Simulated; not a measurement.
## Cost against result

Saddle point of CH$_{9}$BFN, closed shell (CH₅BF ([CH3][BH2][F]) + NH₄ → BNH₅F ([NH3][BH2][F]) + CH₄; bonds formed: B1–N8, C2–H7; bonds broken: B1–C2, H7–N8), PBE0-D4/def2-TZVP structure:

B1  (-1.274, 0.122, -0.087)
C2  (-0.086, -1.153, -0.589)
H3  (-2.288, -0.437, -0.427)
H4  (-1.047, 1.151, -0.703)
H5  (0.579, 1.221, 1.301)
F6  (-1.216, 0.324, 1.318)
H7  (0.488, 0.011, -0.044)
N8  (1.230, 0.945, 0.569)
H9  (-0.503, -1.282, -1.588)
H10  (1.000, -1.272, -0.733)
H11  (-0.388, -1.981, 0.052)
H12  (2.099, 0.620, 0.974)
H13  (1.405, 1.732, -0.043)
(Å)

Barriers are electronic and count from the start structure reached by relaxing down the imaginary mode.

Program: an electronic-structure code. Basis: as named in each row. Cores are frozen in the correlated methods. B3LYP uses VWN-RPA correlation. Extrapolation: Hartree–Fock as exp(−7.88 √X), correlation as X^−2.97.

Times are rough, for one single point on 4 threads of a shared host (Arm Neoverse V2).

The estimate by CCSD(T) at an estimated basis limit (MP2 extrapolated from triple and quadruple zeta, plus CCSD(T) − MP2 in triple zeta) is 16.78 kcal/mol.

```
      method       basis  time (s)  barrier (kcal/mol)  method less estimate
          HF      STO-3G   under 1               54.93                 38.15
      PBE-D4      STO-3G   under 1               45.73                 28.95
       SPW92    def2-SVP   under 1               11.62                 -5.16
    B3LYP-D4       6-31G   under 1               20.47                  3.69
     PBE0-D4    def2-SVP   under 1               14.87                 -1.91
      PBE-D4    def2-SVP   under 1               13.24                 -3.54
       SPW92  def2-TZVPP   under 1               12.32                 -4.46
      PBE-D4  def2-TZVPP         1               13.85                 -2.93
     BLYP-D4  def2-TZVPP         1               15.74                 -1.04
    B3LYP-D4  def2-TZVPP         2               16.80                  0.02
    BHLYP-D4  def2-TZVPP         2               18.57                  1.79
     PBE0-D4  def2-TZVPP         2               15.13                 -1.65
CAM-B3LYP-D4  def2-TZVPP         2               17.74                  0.96
     wB97M-V    def2-SVP         2               16.05                 -0.73
   r2SCAN-D4  def2-TZVPP         3               14.67                 -2.11
  r2SCAN0-D4  def2-TZVPP         3               15.59                 -1.19
     CCSD(T)    def2-SVP         3               18.43                  1.65
      B2PLYP  def2-TZVPP         3               17.43                  0.65
    PBE-QIDH  def2-TZVPP         4               16.38                 -0.40
  RPA on PBE  def2-TZVPP         4               17.87                  1.09
     wB97X-V  def2-TZVPP         5               17.23                  0.45
     wB97M-V  def2-TZVPP         6               16.59                 -0.19
      B97M-V  def2-TZVPP         6               16.01                 -0.77
         MP2  def2-QZVPP        16               16.19                 -0.59
     CCSD(T)  def2-TZVPP        96               17.57                  0.79
```

All methods are single points on the PBE0-D4 structures.

T1 diagnostic: at most 0.010.

Labels in which every atom is bracketed show which atoms are joined, not bond orders.
